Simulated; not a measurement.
**Nudged elastic band run: CH7AlBGeNO**

Input file:

```yaml
crystal:
  periodic: [false, false, false]
  atoms:
    - { symbol: O, position_ang: [-0.891335, -2.214147, -1.483241] }
    - { symbol: Ge, position_ang: [0.467741, -2.107963, -0.281777] }
    - { symbol: B, position_ang: [0.530201, -0.237296, 0.549145] }
    - { symbol: C, position_ang: [0.918489, 0.912261, 1.525801] }
    - { symbol: "N", position_ang: [-0.029098, 1.024299, 0.367743] }
    - { symbol: Al, position_ang: [-1.151883, 2.122733, -0.535274] }
    - { symbol: H, position_ang: [-0.926574, -1.396455, -2.013087] }
    - { symbol: H, position_ang: [1.821015, -2.464627, -0.97391] }
    - { symbol: H, position_ang: [0.12926, -3.218448, 0.743157] }
    - { symbol: H, position_ang: [0.471685, 0.988134, 2.535632] }
    - { symbol: H, position_ang: [1.874952, 1.460659, 1.428112] }
    - { symbol: H, position_ang: [-1.371679, 3.610469, -0.012192] }
    - { symbol: H, position_ang: [-1.822374, 1.485582, -1.83541] }
basis:
  gaussian: { orbitals: def2-SVP }
hamiltonian:
  xc: pbe
neb:
  order_check: false
  images: 7
  f_tol: 0.05
  max_iterations: 33
  final_atoms:
    - { symbol: O, position_ang: [-0.58136993, -0.68739869, -1.42177659] }
    - { symbol: Ge, position_ang: [0.56593308, -1.76040687, -0.31077184] }
    - { symbol: B, position_ang: [0.7212412, -0.26808985, 1.02687467] }
    - { symbol: C, position_ang: [0.91594689, 1.01530757, 1.88506219] }
    - { symbol: "N", position_ang: [-0.05228349, 0.84313779, 0.77470872] }
    - { symbol: Al, position_ang: [-1.02815923, 1.12724471, -0.80934013] }
    - { symbol: H, position_ang: [-1.22696892, -1.16330339, -1.97656098] }
    - { symbol: H, position_ang: [1.73222025, -2.1555848, -1.25457678] }
    - { symbol: H, position_ang: [-0.29891015, -3.01847117, -0.02255385] }
    - { symbol: H, position_ang: [0.47884932, 1.09993025, 2.89861569] }
    - { symbol: H, position_ang: [1.76364842, 1.7084005, 1.71454287] }
    - { symbol: H, position_ang: [-0.3408489, 2.16787993, -1.81858232] }
    - { symbol: H, position_ang: [-2.62889855, 1.056555, -0.67094264] }
  initial_path:
    images:
      - { positions_ang: [[-0.891335, -2.214147, -1.483241], [0.467741, -2.107963, -0.281777], [0.530201, -0.237296, 0.549145], [0.918489, 0.912261, 1.525801], [-0.029098, 1.024299, 0.367743], [-1.151883, 2.122733, -0.535274], [-0.926574, -1.396455, -2.013087], [1.821015, -2.464627, -0.97391], [0.12926, -3.218448, 0.743157], [0.471685, 0.988134, 2.535632], [1.874952, 1.460659, 1.428112], [-1.371679, 3.610469, -0.012192], [-1.822374, 1.485582, -1.83541]] }
      - { positions_ang: [[-0.87609136, -2.30815876, -1.43961842], [0.48812372, -2.08295018, -0.29735421], [0.41549427, -0.25034574, 0.56582839], [0.81608456, 0.91465699, 1.52487099], [-0.23857689, 0.990259, 0.51451631], [-1.1108685, 2.08766155, -0.55842557], [-0.9268782, -1.50444229, -2.00835557], [1.81815343, -2.28589521, -1.04283753], [0.32003418, -3.18998667, 0.73934025], [0.46599273, 0.90372575, 2.56464613], [1.69861025, 1.50595161, 1.36150615], [-0.93220308, 3.30073388, -0.35336195], [-1.91747512, 1.88399107, -1.55605596]] }
      - { positions_ang: [[-0.86084771, -2.40217053, -1.39599585], [0.50850645, -2.05793736, -0.31293142], [0.30078753, -0.26339547, 0.58251178], [0.71368013, 0.91705299, 1.52394098], [-0.44805579, 0.956219, 0.66128961], [-1.069854, 2.05259009, -0.58157714], [-0.9271824, -1.61242957, -2.00362414], [1.81529186, -2.10716342, -1.11176506], [0.51080836, -3.16152534, 0.7355235], [0.46030046, 0.81931749, 2.59366025], [1.52226849, 1.55124423, 1.2949003], [-0.49272715, 2.99099876, -0.6945319], [-2.01257623, 2.28240014, -1.27670192]] }
      - { positions_ang: [[-0.84560407, -2.49618229, -1.35237327], [0.52888917, -2.03292455, -0.32850862], [0.1860808, -0.27644521, 0.59919517], [0.61127569, 0.91944898, 1.52301096], [-0.65753468, 0.922179, 0.80806292], [-1.0288395, 2.01751864, -0.60472871], [-0.9274866, -1.72041686, -1.99889271], [1.81243029, -1.92843163, -1.18069259], [0.70158254, -3.13306401, 0.73170675], [0.45460819, 0.73490924, 2.62267438], [1.34592674, 1.59653684, 1.22829445], [-0.05325123, 2.68126364, -1.03570185], [-2.10767735, 2.68080921, -0.99734787]] }
      - { positions_ang: [[-0.83036042, -2.59019405, -1.3087507], [0.5492719, -2.00791173, -0.34408583], [0.07137406, -0.28949494, 0.61587856], [0.50887126, 0.92184497, 1.52208095], [-0.86701357, 0.88813901, 0.95483622], [-0.98782499, 1.98244719, -0.62788027], [-0.9277908, -1.82840414, -1.99416127], [1.80956872, -1.74969984, -1.24962012], [0.89235672, -3.10460269, 0.72789], [0.44891592, 0.65050098, 2.6516885], [1.16958498, 1.64182946, 1.1616886], [0.38622469, 2.37152852, -1.3768718], [-2.20277846, 3.07921827, -0.71799383]] }
      - { positions_ang: [[-0.7681128, -2.11449521, -1.33700717], [0.55343719, -1.94603551, -0.33575733], [0.23384085, -0.28414367, 0.71862759], [0.61064017, 0.94521062, 1.61282626], [-0.66333105, 0.8768887, 0.90980435], [-0.99790855, 1.76864657, -0.67324524], [-1.00258533, -1.66212895, -1.9897612], [1.7902316, -1.85117108, -1.25085929], [0.59454001, -3.08306981, 0.54027904], [0.45639927, 0.7628583, 2.7134203], [1.31810084, 1.65847222, 1.29990216], [0.20445629, 2.32061637, -1.48729943], [-2.30930849, 2.57355246, -0.70623104]] }
      - { positions_ang: [[-0.70586518, -1.63879637, -1.36526364], [0.55760249, -1.8841593, -0.32742883], [0.39630763, -0.27879239, 0.82137661], [0.71240908, 0.96857627, 1.70357157], [-0.45964853, 0.8656384, 0.86477247], [-1.00799211, 1.55484595, -0.7186102], [-1.07737986, -1.49585377, -1.98536113], [1.77089448, -1.95264232, -1.25209845], [0.29672329, -3.06153693, 0.35266808], [0.46388262, 0.87521562, 2.77515209], [1.4666167, 1.67511498, 1.43811573], [0.0226879, 2.26970423, -1.59772706], [-2.41583851, 2.06788664, -0.69446824]] }
      - { positions_ang: [[-0.64361756, -1.16309753, -1.39352012], [0.56176779, -1.82228308, -0.31910033], [0.55877442, -0.27344112, 0.92412564], [0.81417798, 0.99194192, 1.79431688], [-0.25596601, 0.85438809, 0.8197406], [-1.01807567, 1.34104533, -0.76397517], [-1.15217439, -1.32957858, -1.98096106], [1.75155737, -2.05411356, -1.25333761], [-0.00109343, -3.04000405, 0.16505711], [0.47136597, 0.98757294, 2.83688389], [1.61513256, 1.69175774, 1.5763293], [-0.1590805, 2.21879208, -1.70815469], [-2.52236853, 1.56222082, -0.68270544]] }
      - { positions_ang: [[-0.58136993, -0.68739869, -1.42177659], [0.56593308, -1.76040687, -0.31077184], [0.7212412, -0.26808985, 1.02687467], [0.91594689, 1.01530757, 1.88506219], [-0.05228349, 0.84313779, 0.77470872], [-1.02815923, 1.12724471, -0.80934013], [-1.22696892, -1.16330339, -1.97656098], [1.73222025, -2.1555848, -1.25457678], [-0.29891015, -3.01847117, -0.02255385], [0.47884932, 1.09993025, 2.89861569], [1.76364842, 1.7084005, 1.71454287], [-0.3408489, 2.16787993, -1.81858232], [-2.62889855, 1.056555, -0.67094264]] }
```

Launched with:

```bash
$ dft run input.yaml --threads 2 --pin off --max-ram 3072MiB --backend cpu --events-out ev --progress --plain --runs-dir out
```

Output, in part (warnings, iteration lines):

```
NEB end point (image 0): max|allowed force component| = 1.245e-2 eV/Å (the criterion of neb.relax_end_points is 1.000e-2)
NEB end point (image 8): max|allowed force component| = 5.125e-3 eV/Å (the criterion of neb.relax_end_points is 1.000e-2)
NEB iter   1: max|band force component| = 2.389e1 eV/Å  barrier→ = 5.9806 eV  barrier← = 6.8433 eV  Δτ_max = 0.2000 Å  (273 SCF iters)
NEB iter   2: max|band force component| = 5.835e0 eV/Å  barrier→ = 1.9357 eV  barrier← = 2.7983 eV  Δτ_max = 0.2000 Å  (240 SCF iters)
NEB iter   3: max|band force component| = 2.646e0 eV/Å  barrier→ = 0.7052 eV  barrier← = 1.5678 eV  Δτ_max = 0.1949 Å  (221 SCF iters)
NEB iter   4: max|band force component| = 1.074e0 eV/Å  barrier→ = 0.3898 eV  barrier← = 1.2524 eV  Δτ_max = 0.2000 Å  (237 SCF iters)
NEB iter   5: max|band force component| = 4.900e-1 eV/Å  barrier→ = 0.3228 eV  barrier← = 1.1855 eV  CI = image 4  Δτ_max = 0.1997 Å  (224 SCF iters)
NEB iter   6: max|band force component| = 5.490e-1 eV/Å  barrier→ = 0.2983 eV  barrier← = 1.1609 eV  CI = image 4  Δτ_max = 0.1016 Å  (234 SCF iters)
NEB iter   7: max|band force component| = 4.708e0 eV/Å  barrier→ = 0.4174 eV  barrier← = 1.2801 eV  CI = image 6  Δτ_max = 0.0505 Å  (228 SCF iters)
NEB iter   8: max|band force component| = 4.552e0 eV/Å  barrier→ = 0.3672 eV  barrier← = 1.2298 eV  CI = image 6  Δτ_max = 0.1002 Å  (223 SCF iters)
NEB iter   9: max|band force component| = 3.788e0 eV/Å  barrier→ = 0.2405 eV  barrier← = 1.1031 eV  CI = image 4  Δτ_max = 0.1992 Å  (219 SCF iters)
NEB iter  10: max|band force component| = 5.066e-1 eV/Å  barrier→ = 0.2227 eV  barrier← = 1.0853 eV  CI = image 4  Δτ_max = 0.1936 Å  (220 SCF iters)
NEB iter  11: max|band force component| = 8.856e-1 eV/Å  barrier→ = 0.1968 eV  barrier← = 1.0595 eV  CI = image 4  Δτ_max = 0.1000 Å  (221 SCF iters)
NEB iter  12: max|band force component| = 6.645e-1 eV/Å  barrier→ = 0.1846 eV  barrier← = 1.0472 eV  CI = image 4  Δτ_max = 0.0993 Å  (219 SCF iters)
NEB iter  13: max|band force component| = 2.571e-1 eV/Å  barrier→ = 0.1705 eV  barrier← = 1.0331 eV  CI = image 4  Δτ_max = 0.1968 Å  (219 SCF iters)
NEB iter  14: max|band force component| = 1.789e-1 eV/Å  barrier→ = 0.1426 eV  barrier← = 1.0053 eV  CI = image 4  Δτ_max = 0.1975 Å  (224 SCF iters)
NEB iter  15: max|band force component| = 2.337e-1 eV/Å  barrier→ = 0.1131 eV  barrier← = 0.9758 eV  CI = image 4  Δτ_max = 0.0993 Å  (230 SCF iters)
NEB iter  16: max|band force component| = 2.647e-1 eV/Å  barrier→ = 0.1035 eV  barrier← = 0.9662 eV  CI = image 4  Δτ_max = 0.0503 Å  (220 SCF iters)
NEB iter  17: max|band force component| = 2.738e-1 eV/Å  barrier→ = 0.0953 eV  barrier← = 0.9579 eV  CI = image 4  Δτ_max = 0.0507 Å  (221 SCF iters)
NEB iter  18: max|band force component| = 2.437e-1 eV/Å  barrier→ = 0.0875 eV  barrier← = 0.9501 eV  CI = image 4  Δτ_max = 0.1035 Å  (223 SCF iters)
NEB iter  19: max|band force component| = 2.347e-1 eV/Å  barrier→ = 0.0721 eV  barrier← = 0.9347 eV  CI = image 4  Δτ_max = 0.0505 Å  (219 SCF iters)
NEB iter  20: max|band force component| = 1.624e-1 eV/Å  barrier→ = 0.0648 eV  barrier← = 0.9274 eV  CI = image 4  Δτ_max = 0.0503 Å  (226 SCF iters)
NEB iter  21: max|band force component| = 1.479e-1 eV/Å  barrier→ = 0.0584 eV  barrier← = 0.9211 eV  CI = image 4  Δτ_max = 0.0503 Å  (229 SCF iters)
NEB iter  22: max|band force component| = 1.444e-1 eV/Å  barrier→ = 0.0524 eV  barrier← = 0.9150 eV  CI = image 4  Δτ_max = 0.0501 Å  (225 SCF iters)
NEB iter  23: max|band force component| = 1.387e-1 eV/Å  barrier→ = 0.0467 eV  barrier← = 0.9093 eV  CI = image 4  Δτ_max = 0.0502 Å  (225 SCF iters)
NEB iter  24: max|band force component| = 5.688e-1 eV/Å  barrier→ = 0.0457 eV  barrier← = 0.9084 eV  CI = image 2  Δτ_max = 0.0999 Å  (228 SCF iters)
NEB iter  25: max|band force component| = 3.740e-1 eV/Å  barrier→ = 0.0505 eV  barrier← = 0.9131 eV  CI = image 2  Δτ_max = 0.2000 Å  (226 SCF iters)
NEB iter  26: max|band force component| = 6.339e-1 eV/Å  barrier→ = 0.0535 eV  barrier← = 0.9162 eV  CI = image 4  Δτ_max = 0.1003 Å  (225 SCF iters)
NEB iter  27: max|band force component| = 3.581e-1 eV/Å  barrier→ = 0.0638 eV  barrier← = 0.9264 eV  CI = image 2  Δτ_max = 0.1988 Å  (225 SCF iters)
NEB iter  28: max|band force component| = 3.082e-1 eV/Å  barrier→ = 0.0466 eV  barrier← = 0.9092 eV  CI = image 2  Δτ_max = 0.0813 Å  (224 SCF iters)
NEB iter  29: max|band force component| = 1.549e-1 eV/Å  barrier→ = 0.0455 eV  barrier← = 0.9081 eV  CI = image 2  Δτ_max = 0.0649 Å  (229 SCF iters)
NEB iter  30: max|band force component| = 6.735e-2 eV/Å  barrier→ = 0.0432 eV  barrier← = 0.9058 eV  CI = image 2  Δτ_max = 0.0875 Å  (229 SCF iters)
NEB iter  31: max|band force component| = 5.555e-2 eV/Å  barrier→ = 0.0412 eV  barrier← = 0.9039 eV  CI = image 2  Δτ_max = 0.1562 Å  (228 SCF iters)
NEB iter  32: max|band force component| = 2.988e-1 eV/Å  barrier→ = 0.0397 eV  barrier← = 0.9023 eV  CI = image 2  Δτ_max = 0.0737 Å  (226 SCF iters)
NEB iter  33: max|band force component| = 7.922e-2 eV/Å  barrier→ = 0.0382 eV  barrier← = 0.9008 eV  CI = image 2  Δτ_max = 0.0780 Å  (232 SCF iters)
Error: NEB band did not converge after 33 iterations: max|band force component| = 7.92e-2 eV/Å (threshold 5.0e-2); raise `neb.max_iterations` in a new run, which can start from the last band evaluated (`neb.initial_path`, with `crystal.atoms` and `neb.final_atoms` set to its first and last images), …
```

The run ended unconverged. The band didn't meet its force threshold, so its energies are provisional: the largest band force was still 0.08 eV/Å, and over the last iterations the top stayed at 0.04 eV.

Final band (atoms are numbered from 1 in the order of the input):

| image | path coordinate (Å) | energy (kcal/mol) | O1–Al6 (Å) | dihedral H7–O1–Ge2–H9 (°) |
| --- | --- | --- | --- | --- |
| 0 | 0.00 | 0.0 | 4.45 | 163 |
| 1 | 0.89 | 0.2 | 4.65 | 174 |
| 2 | 1.77 | 0.9 | 4.53 | -123 |
| 3 | 2.61 | 0.1 | 4.20 | -53 |
| 4 | 3.45 | 0.4 | 3.88 | -56 |
| 5 | 4.29 | -0.2 | 3.33 | -51 |
| 6 | 5.13 | -5.0 | 2.67 | -49 |
| 7 | 5.97 | -17.6 | 2.06 | -44 |
| 8 | 6.81 | -19.9 | 1.97 | -29 |

Run time: 13 min on 2 threads of Intel(R) Xeon(R) Platinum 8259CL CPU @ 2.50GHz (Skylake/Cascade Lake) (shared host), peak memory 0.23 GiB.
